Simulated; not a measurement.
C3H9SeSi (SMILES C[Si](C)(C)[Se]), doublet, at a GFN2-xTB geometry. Base run: HF/3-21G.

Input for the program:
Input:
```yaml
crystal:
  periodic: [false, false, false]
  atoms:
    - {symbol: C, position_ang: [-0.76446931, 1.38227735, -1.66547708]}
    - {symbol: Si, position_ang: [-0.19635877, -0.20186911, -0.77004154]}
    - {symbol: C, position_ang: [1.35620887, -0.93436835, -1.59892814]}
    - {symbol: C, position_ang: [-1.60254119, -1.48707637, -0.69955950]}
    - {symbol: Se, position_ang: [0.35592034, 0.36590839, 1.39577896]}
    - {symbol: H, position_ang: [-1.03758786, 1.17054236, -2.69410661]}
    - {symbol: H, position_ang: [-1.62721545, 1.81949401, -1.17220591]}
    - {symbol: H, position_ang: [0.02454878, 2.12805111, -1.67429123]}
    - {symbol: H, position_ang: [1.70101109, -1.81628711, -1.06776293]}
    - {symbol: H, position_ang: [1.15062495, -1.21987870, -2.62543836]}
    - {symbol: H, position_ang: [2.16887662, -0.21442966, -1.60700013]}
    - {symbol: H, position_ang: [-1.90234878, -1.79018813, -1.69742864]}
    - {symbol: H, position_ang: [-2.47463344, -1.08185854, -0.19551649]}
    - {symbol: H, position_ang: [-1.29073474, -2.37515889, -0.15836460]}
basis:
  gaussian:
    orbitals: 3-21G.json
hamiltonian:
  xc: hf
magnetization: {spin_polarized: true, initial_magnetization: 1}
```
The basis file holds 3-21G in the JSON format of the Basis Set Exchange.

The base run was repeated with changes; each row names its change, and settings that it needs were set with it.

| change | ΔE vs base (eV) | <S^2> |
|---|---|---|
| base | 0.00 | 0.753 |
| charge = 0; multiplicity = 6; reference = restricted open-shell | 15.23 | 8.750 |
| charge = 2; multiplicity = 2; reference = restricted open-shell | 24.49 | 0.750 |
| reference = restricted open-shell | 0.02 | 0.750 |
| charge = -1; multiplicity = 1 | [?] | 0.000 |
| charge = 2; multiplicity = 2 | [?] | [?] |
| charge = 0; multiplicity = 4 | 5.81 | 3.755 |
| charge = 0; multiplicity = 6 | 15.12 | 8.764 |
| charge = 1; multiplicity = 1 | [?] | 0.000 |
| charge = 1; multiplicity = 3 | 7.57 | 2.008 |

Question: Some entries are withheld; supply them.

Answer: 
- charge = -1; multiplicity = 1, ΔE vs base (eV): -0.82
- charge = 2; multiplicity = 2, ΔE vs base (eV): 22.67
- charge = 2; multiplicity = 2, <S^2>: 1.732
- charge = 1; multiplicity = 1, ΔE vs base (eV): 9.59

All states are at the same geometry, so the differences are vertical. Another spin state of an ion may lie lower. Anions depend strongly on diffuse functions, and one that lies above the neutral species isn't bound at this level. A row whose <S^2> is well above S(S+1) is a mixture of spin states.
